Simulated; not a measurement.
Reactions of `[SiH3][GeH]([Cl])[BH]Cl`.

Calculated with an electronic-structure code (gas phase, PBE0-D4/def2-TZVP geometries, no zero-point term in ΔE). CCSD(T)/CBS adds triple-zeta CCSD(T) − MP2 to the extrapolated MP2 energy (def2 sets, frozen cores). This one scheme is used for every species, atoms too. Open shells (•) are unrestricted, without spin–orbit coupling. Spin–orbit coupling would lower the free atoms: a little for B, Cl, Si; clearly for Ge. Elements past krypton have def2 core potentials. For Ge, Te outer-core shells are correlated without core-valence functions, so the limit isn't a true one: a few kJ/mol of doubt a bond, and 10 to 20 or more in all where bonds break to atoms. Scalar relativity is left out up to krypton. One conformer a species, not always the lowest. Close contacts that the SMILES don't draw, and that count in the energies: Cl···Al 2.55 Å in `[CH3][Al]([CH3])[O]BCl`.

Task: Order these by ΔE at CCSD(T)/CBS, lowest first. (Estimate.)
A. `[SiH3][GeH]([Cl])[BH]Cl` + `CCCl` → `C[CH2][GeH]([SiH3])[Cl]` + `ClBCl`
B. `[SiH3][GeH]([Cl])[BH]Cl` → B• + 2 Cl• + Ge• + 5 H• + Si•
C. `[SiH3][GeH]([Cl])[BH]Cl` + CH₄ → `[CH3][GeH]([SiH3])[Cl]` + `BCl`
D. `[SiH3][GeH]([Cl])[BH]Cl` + `[CH3][Al]([CH3])[OH]` → `[CH3][Al]([CH3])[O]BCl` + `[SiH3][GeH2][Cl]`
E. `[SiH3][GeH]([Cl])[BH]Cl` + `CC[TeH]` → `ClB[TeH]` + `C[CH2][GeH]([SiH3])[Cl]`
F. `[SiH3][GeH]([Cl])[BH]Cl` + `CCC=O` → `O=CCBCl` + `[CH3][GeH]([SiH3])[Cl]`
G. `[SiH3][GeH]([Cl])[BH]Cl` + `CO[SiH2][SiH3]` → `[SiH3][SiH2]OBCl` + `[CH3][GeH]([SiH3])[Cl]`

Result: G (-235.9 kJ/mol), D (-165.1 kJ/mol), A (-140.2 kJ/mol), E (-93.6 kJ/mol), F (-50.0 kJ/mol), C (+9.5 kJ/mol), B (+2959.7 kJ/mol).

Largest T1 diagnostic: 0.014, for `O=CCBCl`.

Wall-clock times of runs on species here (4 to 14 atoms): PBE0-D4/def2-TZVP relaxation (16 runs), 0.85 s to 2.2 min each on 2 to 4 threads, plus one NVIDIA H100 GPU for 3 of the runs; PBE0-D4/def2-TZVP vibrational analysis (12 runs), 1.7 s to 4.7 min each on 2 to 4 threads. They ran on various AMD EPYC, Arm Neoverse and Intel Xeon processors (where recorded). Some hosts and some GPUs were shared, so the times are rough. The program was a development build.
